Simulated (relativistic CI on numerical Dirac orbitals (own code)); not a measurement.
**Og: q coefficients and field-shift factors**

Computed by Dirac-Coulomb-Breit CI, orbitals from a KLI potential per configuration, valence Slater integrals scaled by 0.85, P86 correlation energy added to each configuration, derivatives by finite differences, QED left out (own radial code, finite nucleus).

Configurations in the expansion (outside the closed core [Rn] 5f14 6d10 7s2): 7p6, 7p5 7d, 7p5 8s, 7p5 8d, 7p5 8p, 7p5 6f, 7p4 7d2, 7p5 7f. Levels of other configurations are missing.

With x = (α/α₀)² − 1 an excitation energy changes as ω = ω₀ + qx; K = 2q/ω₀ is the relative enhancement. Terms are leading LS components, so labels can repeat. The field-shift factor is F = δν/δ⟨r²⟩ for the transition from the lowest level.

Lowest level 7p6 1S_0.

| Level | ω₀ (cm⁻¹) | q (cm⁻¹) | K | F (GHz/fm²) |
| --- | --- | --- | --- | --- |
| 7p5 8s 3P°_2 | 34422.3 | -56110 | -3.26 | 550 |
| 7p5 8s 1P°_1 | 38083.1 | -47490 | -2.49 | 456 |
| 7p5 8p 3P_1 | 49802.6 | -34720 | -1.39 | 247 |
| 7p5 8p 3D_2 | 50283.2 | -34160 | -1.36 | 245 |
| 7p5 8p 3D_3 | 53212.3 | -27710 | -1.04 | 217 |
| 7p5 8p 1P_1 | 53373.7 | -28100 | -1.05 | 218 |
| 7p5 8p 3P_2 | 53908.8 | -27680 | -1.03 | 216 |
| 7p5 7d 3P°_0 | 54658.9 | -24850 | -0.909 | 218 |
| 7p5 8p 1S_0 | 54869.4 | -26960 | -0.983 | 211 |
| 7p5 7d 3F°_4 | 55321.6 | -26520 | -0.959 | 225 |
| 7p5 7d 3P°_1 | 55433.2 | -25510 | -0.92 | 218 |
| 7p5 7d 3P°_2 | 55919.2 | -26720 | -0.956 | 225 |
| 7p5 7d 3F°_3 | 56586.9 | -26100 | -0.923 | 221 |

For a near-neutral ion this model can misplace configurations by up to about 10,000 cm⁻¹ (more where the count of f electrons changes) and terms by 10 to 25 % of their spread. Rates follow the energies as ν³ (E1, M1) or ν⁵ (E2), so they and the lifetimes can be off by large factors. The fine structure of a lone outer electron comes out too small, for d and f at times inverted, and misplaced configurations move strength between like terms.
